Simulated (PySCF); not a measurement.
C4H3O, doublet, geometry from GFN2-xTB; B3LYP/6-31G, TDA (PySCF).

This input is right and runs as meant.

Input for PySCF:
```python
from pyscf import gto, scf, dft, tdscf

mol = gto.Mole()
mol.atom = '''
    O    -0.00407297    0.07202035    1.17779240
    C     0.01523432    1.11149462    0.36439717
    C    -0.01720427   -1.02440881    0.38574577
    C     0.01590251    0.77672463   -0.94435828
    C    -0.00581900   -0.65162965   -0.92354072
    H    -0.03380726   -1.98146239    0.86699691
    H     0.02937772    1.41963845   -1.79726451
    H    -0.01166803   -1.28742368   -1.78553519
'''
mol.basis = '6-31g'
mol.spin = 1
mol.verbose = 4
mol.build()

mf = dft.UKS(mol)
mf.xc = 'b3lyp'
mf.kernel()
td = mf.TDA()
td.nstates = 5
td.kernel()
td.analyze()
```

It converges to -229.24314 Eh.

Edit:
```diff
 mf.kernel()
-td = mf.TDA()
+td = mf.TDDFT_TDA()
 td.nstates = 5
```

### Question
Predict the outcome of the edited job.

### Answer
The class name is misspelt. The run stops with an error: `AttributeError: 'UKS' object has no attribute 'TDDFT_TDA'`.

Edit:
```diff
 td = mf.TDA()
-td.nstates = 5
+td.nstate = 5
 td.kernel()
```

### Question
Predict the outcome of the edited job.

### Answer
td.nstate is no attribute, so the default of three states ran. The run ends without an error and gives excitation energies of 1.51, 3.45, 4.36 eV, where the correct input gives 1.51, 3.45, 4.36, 5.72, 5.94 eV.

Edit:
```diff
 '''
-mol.basis = '6-31g'
+mol.basis = 'sto-3g'
 mol.spin = 1
```

### Question
What does the program do after this edit?

### Answer
A minimal basis was used for excited states. The run ends without an error and gives excitation energies of 1.93, 3.75, 4.93, 5.88, 6.28 eV, where the correct input gives 1.51, 3.45, 4.36, 5.72, 5.94 eV.
